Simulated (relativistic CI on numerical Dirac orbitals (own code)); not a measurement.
Radial Dirac CI calculation of Hs2+.

Command:

```sh
python run_levels.py task.json out
```

Input:

```
atom Hs  Z=108  charge=2  electrons=106
nucleus A=269  rms_radius_fm=5966.6432
hamiltonian dirac-coulomb  breit=on  qed=on  c_scale=1
orbitals kli  potential=per-configuration
slater_scale 1
correlation none
mixing on
grid step=0.0125 r_max=107.9
scf mixing=0.4 start=green max_iterations=62 tolerance=2e-08 node_fill=0.05
configurations
  [Rn] 5f14 6d5 7s
  [Rn] 5f14 6d4 7s2
end
```

Output:

```
SCF 1: [Rn] 5f14 6d5 7s
 iter      energy (Ha)   residual   last orbital (Ha)
    1    -17770.279806   5.95e+00     -0.34906
    2    -17982.502862   2.29e+00     -0.43387
    3    -18014.397780   6.73e-01     -0.42680
    4    -18018.156703   1.01e-01     -0.41218
    5    -18018.215949   3.06e-02     -0.41393
    6    -18018.227684   1.73e-02     -0.41523
    7    -18018.223722   2.68e-04     -0.41433
    8    -18018.223922   3.16e-04     -0.41432
    9    -18018.223795   6.85e-05     -0.41433
   10    -18018.223765   1.42e-06     -0.41433
   11    -18018.223765   1.00e-06     -0.41433
   12    -18018.223765   6.05e-09     -0.41433
SCF 2: [Rn] 5f14 6d4 7s2
 iter      energy (Ha)   residual   last orbital (Ha)
    1    -17767.970707   5.97e+00     -0.34906
    2    -17981.150888   2.30e+00     -0.45766
    3    -18013.150817   6.65e-01     -0.45854
    4    -18016.830355   9.83e-02     -0.44413
    5    -18016.881509   3.26e-02     -0.44639
    6    -18016.891767   1.29e-02     -0.44850
    7    -18016.888769   5.90e-04     -0.44738
    8    -18016.889112   3.99e-04     -0.44743
    9    -18016.888965   7.20e-05     -0.44743
   10    -18016.888936   1.24e-06     -0.44743
   11    -18016.888935   1.00e-06     -0.44743
   12    -18016.888935   6.65e-09     -0.44743
orbital energies (Ha): 5f5/2 -9.3971  5f7/2 -9.2290  6s -1.0388  6p1/2 -1.4828  6p3/2 -1.4773  6d3/2 -1.6612  6d5/2 -1.6487  7s -0.4143
configuration averages (Ha): Dirac-Coulomb, Breit, QED
  6d5 7s                      -18018.223765    5.725387    0.666664
  6d4 7s2                     -18016.888935    5.725195    0.667103
levels: no., configuration, term, J, E (cm-1), weight
   1 6d5 7s                 7S   3                0.0  0.99
   2 6d5 7s                 5S   2             2408.1  0.99
   3 6d5 7s                 5G   2            26049.3  0.98
   4 6d5 7s                 5G   3            26146.6  0.98
   5 6d5 7s                 5G   4            26245.0  0.99
   6 6d5 7s                 5G   6            26264.0  0.99
   7 6d5 7s                 5G   5            26299.2  0.99
   8 6d5 7s                 3G   3            27687.3  0.97
   9 6d5 7s                 3G   4            27858.7  0.99
  10 6d5 7s                 3G   5            27863.0  0.99
  11 6d5 7s                 5P   3            29637.9  0.64
  12 6d5 7s                 5P   2            29900.9  0.63
  13 6d5 7s                 5P   1            30353.4  0.67
  14 6d5 7s                 3P   2            31181.3  0.60
lowest total energy -18012.034775 Ha
end: converged
```

Against the reference input this run has: nuclear radius 5966.6432 fm. The reference run ends at -42718.297404 Ha with Breit and QED terms. The iteration limit was 62 against 150. With a changed speed of light or nuclear radius the levels are not those of the real ion, and the QED model is not rescaled. This setting is bad on purpose; its numbers may not be properties of the ion.

With so few configurations and no correlation, terms lie too far apart (by 10 to 50 % or more near neutrality), their order can be wrong, and levels of other configurations are missing. Terms and fine structure of an open d or f shell near neutrality can be off by tens of per cent either way.
